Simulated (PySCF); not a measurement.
Species: `FCC1=C(C[SiH3])C1`. The columns A, B, C and D hold Mulliken, IAO, Hirshfeld and ESP-fitted charges (e) of one PBE0/pcSseg-1 density (PySCF), in a shuffled order. Coordinates in Å (GFN2-xTB); the density's dipole moment is (0.97, 0.43, 2.18) D.

| atom | x | y | z | A | B | C | D |
| --- | --- | --- | --- | --- | --- | --- | --- |
| F1 | -2.533 | -1.478 | -1.107 | -0.134 | -0.344 | -0.208 | -0.330 |
| C2 | -2.442 | -0.911 | 0.154 | +0.028 | +0.264 | -0.054 | +0.027 |
| C3 | -1.315 | 0.027 | 0.234 | -0.025 | -0.269 | +0.019 | -0.049 |
| C4 | -0.119 | 0.359 | 0.635 | +0.012 | -0.121 | +0.026 | +0.031 |
| C5 | 1.135 | 0.112 | 1.328 | -0.144 | -0.451 | -0.344 | -0.543 |
| Si6 | 2.527 | -0.284 | 0.066 | +0.334 | +0.516 | +0.483 | +0.625 |
| C7 | -0.829 | 1.378 | -0.215 | -0.108 | -0.143 | -0.220 | -0.292 |
| H8 | -2.320 | -1.743 | 0.857 | +0.049 | +0.108 | +0.110 | +0.150 |
| H9 | -3.398 | -0.400 | 0.325 | +0.051 | +0.111 | +0.117 | +0.152 |
| H10 | 1.021 | -0.718 | 2.027 | +0.051 | +0.158 | +0.120 | +0.164 |
| H11 | 1.419 | 0.999 | 1.896 | +0.054 | +0.164 | +0.136 | +0.168 |
| H12 | 2.209 | -1.542 | -0.605 | -0.071 | -0.067 | -0.099 | -0.111 |
| H13 | 2.621 | 0.813 | -0.895 | -0.071 | -0.072 | -0.107 | -0.112 |
| H14 | 3.777 | -0.401 | 0.821 | -0.075 | -0.086 | -0.128 | -0.117 |
| H15 | -0.528 | 1.523 | -1.247 | +0.026 | +0.120 | +0.086 | +0.120 |
| H16 | -1.231 | 2.275 | 0.248 | +0.024 | +0.113 | +0.062 | +0.116 |

Question: Which column most likely holds the ESP-fitted charges?

Answer: C. Σ q r misses the density's dipole by 0.01 D (C), 0.91 D (A), 1.02 D (D), 1.09 D (B). Charges fitted to the outside potential are the only set here that is tied to the molecule's multipoles.

Question: And the Hirshfeld charges?

Answer: A. The mean sizes are 0.078 e (A), 0.145 e (C), 0.194 e (B), 0.194 e (D), and Hirshfeld charges are commonly the smallest of these schemes.

As computed, A = Hirshfeld, B = Mulliken, C = ESP-fitted, D = IAO. Hydrogens on carbon: Hirshfeld +0.02 to +0.05, Mulliken +0.11 to +0.16, ESP-fitted +0.06 to +0.14, IAO +0.12 to +0.17 e.

The ESP scheme is a least-squares fit of atom-centred charges to the potential on four shells outside the van der Waals surface, with the total charge fixed. The Hirshfeld scheme divides the density at each point in proportion to the densities of the neutral, spherically averaged free atoms.

Isolated species at its GFN2-xTB geometry (one conformer only).

Shape of the structure used: `[F:1][CH2:2][C:3]1=[C:4]([CH2:5][SiH3:6])[CH2:7]1`: F1–C2–C3–C4 -107°, C3–C4–C5–Si6 104°.

Cost: the PBE0/pcSseg-1 NMR shielding run behind this (16 atoms in its input) took 57 s (wall time) on one thread of Arm Neoverse N1, with a peak memory of 0.77 GiB. The host was shared with other jobs.
